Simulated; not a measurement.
Born–Oppenheimer molecular dynamics of Cl3GeHO (6 atoms, charge 0, multiplicity 1). It starts from a relaxed structure.

The calculation used RKS PBE/def2-SVP.

* ensemble: NVE (velocity Verlet)
* time step: 0.25 fs
* steps asked: 100
* starting velocities drawn for: 1000 K
* seed: 130807

First frame:

```xyz
6
Properties=species:S:1:pos:R:3
Ge -0.019 -0.032 -0.019
O 0.039 -0.088 1.751
H -0.864 -0.132 2.126
Cl 2.023 0.009 -0.661
Cl -1.060 1.725 -0.715
Cl -1.027 -1.763 -0.823
```

(1) What does the run give?

(2) What happens to the structure?

(3) How do temperature and energy run in time?

## Answers

(1) All steps were run.

```yaml
steps_done: 100
time_covered: 25 fs
mean_temperature_over_the_second_half: 417 K
spread_of_the_potential_energy_over_the_second_half: 9.6 meV per atom
mean_potential_energy_of_the_second_half_above_the_start: 50.3 meV per atom
```

The conserved energy stayed within 0.24 meV per atom of its start (net change 0.21 meV per atom), so the integration is sound. A run of 0.025 ps of so small a system gives no equilibrium averages.

(2) The same pairs are bonded in the first frame and the last. Pairs count as bonded within 1.25 times the sum of covalent radii (0.12 Å more for H–H). This is one draw of velocities; another would differ in detail.

(3) 
```json
{"time (fs)": "0", "T (K)": "1000", "potential energy less start (eV)": "0.000", "conserved less start (meV/atom)": "0.00"}
{"time (fs)": "2", "T (K)": "700", "potential energy less start (eV)": "0.156", "conserved less start (meV/atom)": "0.17"}
{"time (fs)": "4", "T (K)": "787", "potential energy less start (eV)": "0.111", "conserved less start (meV/atom)": "0.11"}
{"time (fs)": "6", "T (K)": "769", "potential energy less start (eV)": "0.120", "conserved less start (meV/atom)": "0.04"}
{"time (fs)": "8", "T (K)": "608", "potential energy less start (eV)": "0.203", "conserved less start (meV/atom)": "0.10"}
{"time (fs)": "10", "T (K)": "610", "potential energy less start (eV)": "0.202", "conserved less start (meV/atom)": "0.08"}
{"time (fs)": "12", "T (K)": "336", "potential energy less start (eV)": "0.345", "conserved less start (meV/atom)": "0.18"}
{"time (fs)": "14", "T (K)": "573", "potential energy less start (eV)": "0.221", "conserved less start (meV/atom)": "0.01"}
{"time (fs)": "16", "T (K)": "252", "potential energy less start (eV)": "0.388", "conserved less start (meV/atom)": "0.23"}
{"time (fs)": "18", "T (K)": "534", "potential energy less start (eV)": "0.241", "conserved less start (meV/atom)": "-0.01"}
{"time (fs)": "20", "T (K)": "284", "potential energy less start (eV)": "0.371", "conserved less start (meV/atom)": "0.16"}
{"time (fs)": "22", "T (K)": "386", "potential energy less start (eV)": "0.318", "conserved less start (meV/atom)": "0.13"}
{"time (fs)": "24", "T (K)": "515", "potential energy less start (eV)": "0.251", "conserved less start (meV/atom)": "0.02"}
```

Time of the run: 3 min on 2 threads of Arm Neoverse V1, with other jobs on the host, peak memory 0.17 GiB.
